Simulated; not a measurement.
Cost and result for the atomization energy of C₇H₁₂O₂, SMILES `C=CC(=O)OCCCC` (21 atoms, 20 bonds).

```xyz
21

C    -1.0480    2.3013    3.5520
C    -1.2241    1.1555    2.9095
C    -0.9862    1.0652    1.4524
O    -0.6323    1.9739    0.7461
O    -1.2238   -0.1792    1.0152
C    -1.0179   -0.4108   -0.3818
C     0.4285   -0.7257   -0.6896
C     0.6379   -1.0320   -2.1638
C     2.0844   -1.3570   -2.4930
H    -0.7269    3.1843    3.0102
H    -1.2174    2.3860    4.6184
H    -1.5439    0.2500    3.4119
H    -1.6636   -1.2573   -0.6227
H    -1.3513    0.4660   -0.9410
H     1.0471    0.1279   -0.3970
H     0.7460   -1.5795   -0.0812
H    -0.0034   -1.8715   -2.4574
H     0.3093   -0.1741   -2.7610
H     2.2143   -1.5723   -3.5559
H     2.4296   -2.2297   -1.9318
H     2.7416   -0.5210   -2.2395
```

Charge 0, multiplicity 1. All single points use the PBE0-D4/def2-TZVP geometry. It is one conformer, not always the lowest. Program: an electronic-structure code. All runs use 4 threads of an AMD EPYC 7R13 on a shared host and a share of an NVIDIA H100 80 GB. Times are those of one run each, without the atoms' runs, and a repeat can differ threefold. Electronic energies, without spin–orbit coupling; frozen cores. CCSD(T)/CBS adds CCSD(T) − MP2 in def2-TZVPP to the MP2 limit, and its time is that of the two runs behind it. T1 = 0.013; the RHF reference is unstable towards UHF. B3LYP takes the VWN-RPA correlation (the form of Gaussian; ORCA's B3LYP/G).

CCSD(T)/CBS is a level of theory with its own doubt, some kJ/mol a heavy atom from the limit and from the frozen cores, so smaller differences don't rank the functionals.

```csv
level,functions,wall time,atomization (kcal/mol),difference from CCSD(T)/CBS,per bond
PBE0-D4/def2-TZVPP,447,2.1 s,2138.8,19.8,1.0
PBE-D4/def2-TZVPP (with forces),447,2.5 s,2180.9,61.9,3.1
B2PLYP/def2-TZVPP,447,2.8 s,2102.5,-16.5,-0.8
B3LYP-D4/def2-TZVPP (with forces),447,3.1 s,2122.1,3.1,0.2
r2SCAN-D4/def2-TZVPP (with forces),447,3.3 s,2130.6,11.6,0.6
ωB97X-V/def2-TZVPP,447,3.5 s,2123.8,4.8,0.2
ωB97M-V/def2-TZVPP (with forces),447,5.5 s,2127.3,8.3,0.4
MP2/def2-QZVPP,873,6.5 s,2138.1,19.1,1.0
CCSD(T)/def2-TZVPP,447,28 s,2070.5,-48.5,-2.4
CCSD(T)/CBS(def2),–,34 s,2119.0,0.0,0.0
```

In def2-TZVPP, CCSD(T) changes the Hartree–Fock value by +515.0 kcal/mol (the triples alone add +33.3 kcal/mol) and MP2 changes it by +554.1 kcal/mol; breaking electron pairs costs correlation energy, which Hartree–Fock lacks. From PBE to PBE0 (25 % exact exchange), in def2-TZVPP and without D4, the atomization energy moves by −40.6 kcal/mol: exact exchange takes away binding that semilocal exchange gives to molecules. The D4 term adds +16.1 kcal/mol with B3LYP and +8.6 kcal/mol with PBE0; it sums over pairs of atoms, weighted by their polarisabilities, and B3LYP, whose exchange is more repulsive, gets the larger term.
